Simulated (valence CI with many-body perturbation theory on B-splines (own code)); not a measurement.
Values are calculated unless marked as measured or tabulated.
# Og⁴⁵⁺: magnetic and hyperfine properties of the levels

Level of theory: relativistic CI+MBPT: five valence electrons over a frozen Dirac-Fock core [Xe] 4f14, a basis of 7 s, 7 p, 8 d, 6 f, 4 g, 1 h functions for each j, with the one-electron correlation potential Σ1, the two-electron term Σ2, the three-electron term Σ3, Breit, model QED; selected CI, second order for the rest (own B-spline code, finite nucleus).

No measured spectrum was set against this ion. As an estimate, large intervals hold to a few tenths of a per cent, small ones and those within an open d or f shell to about a per cent. The list stops below the first excitations out of the core. Only levels of the ground parity were solved; by the run's estimate the other parity begins above the list, which can be wrong where configurations are misplaced. The start configuration was taken from a lighter ion of the sequence.

A/g_I is the dipole constant over the nuclear g factor μ/I (μ in nuclear magnetons, uniformly magnetised nucleus), B/Q the quadrupole constant per barn. Both hold the static response of the core; the bare values leave it out. Large factors of s and p1/2 electrons are usually good to 5 to 10 %; those of open d and f shells near neutrality can be off by tens of per cent, and small factors of p3/2, d and f electrons come from cancelling terms and can be off by a factor of two or in sign, in half-filled shells by more. B is blank for J = 1/2, where it vanishes, and for nearly pure S terms. Energies count from the lowest level.

Levels are named by their leading jj configuration (3d3/2^4 stands for four electrons in 3d with j = 3/2), which in mixed levels can hold well under half, so a name can repeat and another be missing. Letters in brackets count levels of one name in rising energy.

| Level | E (eV) | g | A/g_I (MHz) | A/g_I bare | B/Q (MHz/b) | B/Q bare |
| --- | --- | --- | --- | --- | --- | --- |
| (5d3/2^4 5d5/2) J=5/2 | 0.00 | 1.228 | 11000 | 17000 | 40100 | 35200 |
| (5d3/2^3 5d5/2^2) J=5/2 [a] | 49.71 | 1.323 | 2300 | 8440 | 11000 | 9010 |
| (5d3/2^3 5d5/2^2) J=7/2 [a] | 53.71 | 1.177 | 14100 | 18800 | 51100 | 46700 |
| (5d3/2^3 5d5/2^2) J=3/2 [a] | 54.31 | 1.115 | 21100 | 26600 | 37400 | 34100 |
| (5d3/2^3 5d5/2^2) J=11/2 | 54.75 | 1.094 | 21800 | 26400 | -12300 | -13300 |
| (5d3/2^3 5d5/2^2) J=9/2 | 56.39 | 1.131 | 18300 | 23100 | 47100 | 42700 |
| (5d3/2^3 5d5/2^2) J=5/2 [b] | 57.67 | 1.121 | 19300 | 24100 | -4620 | -3870 |
| (5d3/2^3 5d5/2^2) J=7/2 [b] | 59.07 | 1.056 | 25100 | 29600 | -57600 | -52800 |
| (5d3/2^3 5d5/2^2) J=1/2 | 59.29 | 1.695 | -26400 | -16400 |  |  |
| (5d3/2^3 5d5/2^2) J=3/2 [b] | 65.67 | 0.814 | 45100 | 47700 | -54400 | -50000 |
| (5d3/2^2 5d5/2^3) J=5/2 [a] | 102.92 | 1.352 | -1610 | 3880 | 1100 | 1030 |
| (5d3/2^2 5d5/2^3) J=7/2 [a] | 106.25 | 1.213 | 11000 | 16100 | -217 | -190 |
| (5d3/2^2 5d5/2^3) J=11/2 | 106.92 | 1.099 | 21000 | 25400 | 81.0 | 104 |
| (5d3/2^2 5d5/2^3) J=9/2 [a] | 107.35 | 1.147 | 16900 | 21500 | -2030 | -1860 |
| (5d3/2^2 5d5/2^3) J=1/2 [a] | 108.59 | 0.410 | 81800 | 82800 |  |  |
| (5d3/2^2 5d5/2^3) J=13/2 | 109.17 | 1.072 | 23400 | 27700 | -100 | -46.3 |
| (5d3/2^2 5d5/2^3) J=3/2 [a] | 109.45 | 1.159 | 16000 | 20800 | -284 | -395 |
| (5d3/2^2 5d5/2^3) J=5/2 [b] | 109.68 | 1.020 | 27800 | 31800 | -2540 | -2190 |
| (5d3/2^2 5d5/2^3) J=9/2 [b] | 111.99 | 1.107 | 20300 | 24700 | 590 | 561 |
| (5d3/2^2 5d5/2^3) J=7/2 [b] | 112.63 | 0.987 | 30800 | 34600 | -958 | -807 |
| (5d3/2^2 5d5/2^3) J=5/2 [c] | 113.02 | 1.057 | 24700 | 28900 | 1700 | 1410 |
| (5d3/2^2 5d5/2^3) J=3/2 [b] | 113.03 | 0.872 | 40700 | 43800 | 2560 | 2470 |
| (5d3/2^2 5d5/2^3) J=1/2 [b] | 115.24 | 1.737 | -34000 | -25800 |  |  |
| (5d3/2^2 5d5/2^3) J=7/2 [c] | 115.70 | 1.031 | 27000 | 31100 | 214 | 138 |
| (5d3/2^2 5d5/2^3) J=9/2 [c] | 118.66 | 1.105 | 20500 | 24900 | 5480 | 5240 |
| (5d3/2^2 5d5/2^3) J=3/2 [c] | 123.19 | 1.182 | 13700 | 18700 | -4680 | -4360 |
| (5d3/2^2 5d5/2^3) J=5/2 [d] | 125.06 | 1.180 | 14000 | 18800 | 4330 | 4160 |

Cost: the run behind this took 4.6 min (wall time) on one thread of Arm Neoverse V1. The host was shared with other jobs.
